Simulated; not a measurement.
A structure drawn as `N#C[SiH2]Cl`, with this starting geometry:

Cartesian coordinates in Å:
```
N -0.7814 -1.9907 1.4424
C -0.4226 -1.0374 0.7727
Si 0.1746 0.4491 -0.2263
Cl -0.1065 0.1993 -2.1418
H 1.6587 0.6626 -0.0393
H -0.5228 1.7172 0.1923
```

Total charge 0; spin multiplicity 1.

Question: Does it keep its bonds when the program relaxes it at PBE-D4/def2-SVP and then PBE0-D4/def2-TZVP?

Answer: Yes, every drawn bond is still there and no new one forms.

Question: Give the relaxed structure. (Estimate.)

Answer: the program gave:
```xyz
6

N     1.1179   -2.1777   -0.0202
C     0.5998   -1.1500    0.0206
Si   -0.2215    0.4993    0.1164
Cl   -1.0108    0.9268   -1.7093
H     0.8093    1.4935    0.4686
H    -1.2947    0.4081    1.1239
```
All modes are real.

Atoms count as bonded under 1.1 times the sum of their covalent radii (H–H under 0.85 Å, pairs among N, O and F under 1.55 Å), and a drawn bond as lost past 1.3 times.

Wall-clock times of runs on this molecule (6 atoms): PBE0-D4/def2-SVP single point, 0.85 s; PBE0-D4/def2-TZVP relaxation, 15 s; PBE0-D4/def2-TZVP vibrational analysis, 52 s. They ran on 2 threads (processor not recorded). The program was a development build.
